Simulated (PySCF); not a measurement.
Members of one series of related molecules.

All values: PBE0/pcSseg-1 (PySCF) at GFN2-xTB geometries, gas phase, one conformer each.

**Question.** Rank by the lowest Hirshfeld charge on any atom, highest value first.
A. `C#C[SiH2][Si@H]([SiH2]C)[SiH2]C=O`
B. `[Si@H]([SiH2]F)([SiH2]C)[SiH2]C=O`
C. `C[SiH2][Si@H]([SiH2]O)[SiH2]C=O`

**Answer.** A (-0.209 e), B (-0.230 e), C (-0.320 e).

**Question.** Rank by LUMO energy, lowest first.
A. `C(=O)[SiH2][Si@H]([SiH3])[SiH2]C`
B. `C[SiH2][Si@H]([SiH2]S)[SiH2]C=O`
C. `[SiH2](C=O)[Si@@H]([SiH2]N)[SiH2]C`

**Answer.** B (-1.99 eV), A (-1.62 eV), C (-1.40 eV).

**Question.** Rank by the highest Hirshfeld charge on any atom, highest value first.
A. `C[SiH2][Si@H]([SiH2]O)[SiH2]C=O`
B. `C[SiH2][Si@H]([SiH2]N)[SiH2]C=O`
C. `C#C[SiH2][Si@H]([SiH2]C)[SiH2]C=O`
D. `C[SiH2][Si@H]([SiH2]F)[SiH2]C=O`
E. `C[SiH2][SiH]([SiH2]C)[SiH2]C=O`

**Answer.** A (+0.314 e), D (+0.298 e), B (+0.282 e), C (+0.265 e), E (+0.252 e).

All values together:

| SMILES | change | formula | μ (D) | HOMO (eV) | LUMO (eV) | lowest IAO charge (e) | highest IAO charge (e) | lowest Hirshfeld charge (e) | highest Hirshfeld charge (e) |
| --- | --- | --- | --- | --- | --- | --- | --- | --- | --- |
| C[SiH2][Si@@H]([SiH3])[SiH2]C=O | parent | C2H12OSi4 | 1.62 | -7.15 | -1.62 | -0.703 (C) | +0.502 (Si) | -0.212 (C) | +0.255 (Si) |
| C#C[SiH2][Si@H]([SiH2]C)[SiH2]C=O | H on Si replaced by ethynyl | C4H12OSi4 | 1.62 | -7.11 | -1.58 | -0.699 (C) | +0.514 (Si) | -0.209 (C) | +0.265 (Si) |
| C[SiH2][Si@H]([SiH2]F)[SiH2]C=O | H on Si replaced by F | C2H11FOSi4 | 3.40 | -7.62 | -1.97 | -0.700 (C) | +0.838 (Si) | -0.230 (F) | +0.298 (Si) |
| C[SiH2][Si@H]([SiH2]N)[SiH2]C=O | H on Si replaced by NH2 | C2H13NOSi4 | 2.26 | -6.98 | -1.40 | -0.840 (N) | +0.650 (Si) | -0.318 (N) | +0.282 (Si) |
| C[SiH2][Si@H]([SiH2]S)[SiH2]C=O | H on Si replaced by SH | C2H12OSSi4 | 3.94 | -6.73 | -1.99 | -0.703 (C) | +0.513 (Si) | -0.211 (C) | +0.262 (Si) |
| C[SiH2][Si@H]([SiH2]O)[SiH2]C=O | H on Si replaced by OH | C2H12O2Si4 | 2.85 | -7.41 | -1.93 | -0.806 (O) | +0.794 (Si) | -0.320 (O) | +0.314 (Si) |
| C[SiH2][SiH]([SiH2]C)[SiH2]C=O | H on Si replaced by CH3 | C3H14OSi4 | 1.18 | -7.09 | -1.57 | -0.704 (C) | +0.513 (Si) | -0.214 (C) | +0.252 (Si) |
| C[SiH2][Si@H]([SiH2]Cl)[SiH2]C=O | H on Si replaced by Cl | C2H11ClOSi4 | 3.69 | -7.56 | -1.96 | -0.700 (C) | +0.557 (Si) | -0.209 (C) | +0.258 (Si) |
| C[SiH2][Si@H]([SiH2]P)[SiH2]C=O | H on Si replaced by PH2 | C2H13OPSi4 | 1.10 | -7.12 | -1.69 | -0.699 (C) | +0.501 (Si) | -0.209 (C) | +0.252 (Si) |

Conformers: `[CH3:1][SiH2:2][Si@@H:3]([SiH3:4])[SiH2:5][CH:6]=[O:7]` with C1–Si2–Si3–Si4 -48°, Si2–Si3–Si5–C6 -82°, Si3–Si5–C6–O7 0°; `[CH:1]#[C:2][SiH2:3][Si@H:4]([SiH2:5][CH3:6])[SiH2:7][CH:8]=[O:9]` with C2–Si3–Si4–Si5 -72°, Si3–Si4–Si5–C6 57°, Si3–Si4–Si7–C8 62°, Si4–Si7–C8–O9 -4°; `[CH3:1][SiH2:2][Si@H:3]([SiH2:4][F:5])[SiH2:6][CH:7]=[O:8]` with C1–Si2–Si3–Si4 -50°, Si2–Si3–Si4–F5 57°, Si2–Si3–Si6–C7 122°, Si3–Si6–C7–O8 4°; `[CH3:1][SiH2:2][Si@H:3]([SiH2:4][NH2:5])[SiH2:6][CH:7]=[O:8]` with C1–Si2–Si3–Si4 20°, Si2–Si3–Si4–N5 -167°, Si3–Si4–N5–H -53° and 171°, Si2–Si3–Si6–C7 55°, Si3–Si6–C7–O8 -5°; `[CH3:1][SiH2:2][Si@H:3]([SiH2:4][SH:5])[SiH2:6][CH:7]=[O:8]` with C1–Si2–Si3–Si4 64°, Si2–Si3–Si4–S5 69°, Si3–Si4–S5–H -175°, Si2–Si3–Si6–C7 109°, Si3–Si6–C7–O8 9°; `[CH3:1][SiH2:2][Si@H:3]([SiH2:4][OH:5])[SiH2:6][CH:7]=[O:8]` with C1–Si2–Si3–Si4 -50°, Si2–Si3–Si4–O5 -58°, Si3–Si4–O5–H -40°, Si2–Si3–Si6–C7 65°, Si3–Si6–C7–O8 30°; `[CH3:1][SiH2:2][SiH:3]([SiH2:4][CH3:5])[SiH2:6][CH:7]=[O:8]` with C1–Si2–Si3–Si4 98°, Si2–Si3–Si4–C5 35°, Si2–Si3–Si6–C7 -54°, Si3–Si6–C7–O8 4°; `[CH3:1][SiH2:2][Si@H:3]([SiH2:4][Cl:5])[SiH2:6][CH:7]=[O:8]` with C1–Si2–Si3–Si4 -51°, Si2–Si3–Si4–Cl5 65°, Si2–Si3–Si6–C7 113°, Si3–Si6–C7–O8 7°; `[CH3:1][SiH2:2][Si@H:3]([SiH2:4][PH2:5])[SiH2:6][CH:7]=[O:8]` with C1–Si2–Si3–Si4 -56°, Si2–Si3–Si4–P5 -140°, Si3–Si4–P5–H -151° and 116°, Si2–Si3–Si6–C7 83°, Si3–Si6–C7–O8 3°.

**Question.** Give the shifts from the parent, `C[SiH2][Si@@H]([SiH3])[SiH2]C=O`.

**Answer.** 
```
                           SMILES  change in μ (D)  change in HOMO (eV)  change in LUMO (eV)
C#C[SiH2][Si@H]([SiH2]C)[SiH2]C=O             0.00                +0.04                +0.04
  C[SiH2][Si@H]([SiH2]F)[SiH2]C=O            +1.78                -0.47                -0.35
  C[SiH2][Si@H]([SiH2]N)[SiH2]C=O            +0.64                +0.17                +0.22
  C[SiH2][Si@H]([SiH2]S)[SiH2]C=O            +2.32                +0.42                -0.37
  C[SiH2][Si@H]([SiH2]O)[SiH2]C=O            +1.23                -0.26                -0.31
   C[SiH2][SiH]([SiH2]C)[SiH2]C=O            -0.44                +0.06                +0.05
 C[SiH2][Si@H]([SiH2]Cl)[SiH2]C=O            +2.07                -0.41                -0.34
  C[SiH2][Si@H]([SiH2]P)[SiH2]C=O            -0.52                +0.03                -0.07
```

Cost: 9 timed runs behind this (PBE0/pcSseg-1 NMR shielding; inputs of 19 to 22 atoms) took 42 to 62 s of wall time each (median 54 s), on one thread of Arm Neoverse V2. The hosts were shared with other jobs.
